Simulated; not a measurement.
Calculated with an electronic-structure code (gas phase, PBE0-D4/def2-TZVP geometries, no zero-point term in ΔE). CCSD(T)/CBS adds triple-zeta CCSD(T) − MP2 to the extrapolated MP2 energy (def2 sets, frozen cores). This one scheme is used for every species. Functionals use def2-TZVPP. One conformer a species, not always the lowest.

Consider the formal exchange of groups at the Si–N bond: `N[SiH](Cl)CCl` + CH₄ → `C[SiH](Cl)CCl` + NH₃.

`N[SiH](Cl)CCl`:

```xyz
10

N    -1.512    0.503    0.245
Si   -0.109    0.247   -0.674
Cl    0.986    1.945   -1.111
C     1.022   -0.894    0.293
Cl    1.239   -0.272    1.954
H    -1.420    0.730    1.223
H    -2.319    0.946   -0.164
H    -0.484   -0.341   -1.979
H     2.009   -0.971   -0.161
H     0.589   -1.893    0.373
```

CH₄:

Cartesian coordinates in Å:
```
C 0.000 0.000 0.000
H -0.118 -0.753 -0.778
H 0.459 -0.454 0.878
H -0.977 0.402 0.268
H 0.636 0.805 -0.367
```

`C[SiH](Cl)CCl`:

Z-matrix (Å, degrees):
```
C
Si 1 1.853
H 1 1.092 2 110.0
H 1 1.092 2 110.5 3 -119.9
H 1 1.092 2 110.7 3 120.1
Cl 2 2.067 1 109.6 3 -177.7
C 2 1.877 1 112.0 3 -60.1
H 2 1.481 1 112.4 3 62.9
Cl 7 1.788 2 107.9 1 62.4
H 7 1.090 2 112.1 1 -179.0
H 7 1.090 2 112.3 1 -56.3
```

NH₃:

```xyz
4

N     0.065   -0.260   -0.086
H    -0.410    0.265   -0.809
H    -0.545   -0.273    0.722
H     0.889    0.268    0.172
```

```json
{"level": "PBE0-D4", "ΔE (kJ/mol)": "58.0"}
{"level": "PBE", "ΔE (kJ/mol)": "56.3"}
{"level": "r2SCAN", "ΔE (kJ/mol)": "62.2"}
{"level": "PBE0", "ΔE (kJ/mol)": "57.8"}
{"level": "HF/def2-TZVPP", "ΔE (kJ/mol)": "68.5"}
{"level": "MP2/def2-TZVPP", "ΔE (kJ/mol)": "61.7"}
{"level": "CCSD/def2-TZVPP", "ΔE (kJ/mol)": "60.8"}
{"level": "SCS-MP2/def2-QZVPP", "ΔE (kJ/mol)": "62.9"}
```

(1) What does CCSD(T)/CBS give? (An estimate is asked.)

Largest T1 diagnostic among the species: 0.009.

Results:

(1) The calculation gave: +60.0 kJ/mol. The listed levels differ from it by -2.0, -3.7, 2.2, -2.2, 8.5, 1.7, 0.8, 2.9 kJ/mol.

In def2-TZVPP, CCSD(T) changes the Hartree–Fock value by −8.6 kJ/mol (the triples alone add −0.8 kJ/mol) and MP2 changes it by −6.9 kJ/mol.

CCSD(T)/CBS has its own doubt, a few kJ/mol and more with outer-core shells, so smaller differences from it don't rank the levels.

Wall times of runs on species here (4 to 11 atoms): PBE0-D4/def2-TZVPP single point (4 runs), 0.25 to 3.7 s each on 2 to 4 threads; CCSD(T)/def2-QZVPP single point (2 runs), 4.8 to 10 s each on 2 threads; PBE0-D4/def2-TZVP vibrational analysis (3 runs), 1.7 s to 2.5 min each on 2 to 4 threads; PBE0-D4/def2-TZVP relaxation (4 runs), 0.85 to 32 s each on 2 to 4 threads; MP2/def2-QZVPP single point (2 runs), 19 to 22 s each on 4 threads; CCSD(T)/def2-TZVPP single point (4 runs), 0.55 s to 2.7 min each on 2 to 4 threads. They ran on AMD EPYC 7R13 or Arm Neoverse V2 (where recorded). Some hosts were shared, and the program was a development build.
